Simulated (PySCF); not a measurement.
**Finite-field polarisability of P (phosphorus, neutral)**

[Ne] 3s2 3p3, high-spin 4S determinant. All numbers are calculated (PySCF 2.14, the non-relativistic Hamiltonian (point nucleus), in aug-cc-pwCVDZ (6s5p3d, 36 functions)). Frozen: [Ne]. Energy changes in a uniform field (μhartree):

```
axis  F (au)        HF       MP2      CCSD   CCSD(T)
   x  0.0028   -96.651   -94.066   -93.667   -94.043
   x  0.0056  -386.747  -376.417  -374.827  -376.332
```

Question: Derive α along x at CCSD(T) from the two fields.

Answer: With ΔE = −αF²/2 − γF⁴/24, α = −(16 ΔE(F) − ΔE(2F))/(6F²) = 23.99 bohr³.

Question: And the mean polarisability at each level?

Answer: HF 24.65, MP2 23.99, CCSD 23.89, CCSD(T) 23.99 bohr³. Reference: 25 ± 1 bohr³ (recommended; Schwerdtfeger and Nagle, table of static dipole polarizabilities (2023 update)).

A double-zeta set is small for polarisabilities.
